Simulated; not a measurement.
The numbers below are computed, except where a source is named.
Task: The mean radii <r> (bohr) of the occupied orbitals of an atom or ion are listed with their occupations. Level of theory: Dirac Kohn-Sham, PBE, spin-unpolarised, spherical densities, finite nucleus; Fermi nuclear charge, rms radius of each element as measured or else 0.836 A^(1/3) + 0.57 fm (a radial shooting solver on a logarithmic mesh with Libxc functionals).

orbital  occ.      <r>
1s1/2       2  0.01302
2s1/2       2  0.05342
2p1/2       2  0.04303
2p3/2       4  0.05341
3s1/2       2   0.1329
3p1/2       2   0.1237
3p3/2       4   0.1397
4s1/2       2   0.2538

Name the element and its charge. Open shells, if any, are shared by 2j + 1.

Result: Z = 95, americium, charge +75: Am75+ in [Ar] 4s2. The 1s radius gives Z: for a bare nucleus <r> = (2 gamma + 1)/(2Z) with gamma = sqrt(1 - (Z/c)^2), 0.01285 bohr for Z = 95, and screening makes it slightly larger (0.01302 here). The occupations add up to 20, and the charge is Z minus that.

Cost: the run behind this took 0.06 s (wall time) on one thread (processor not recorded).
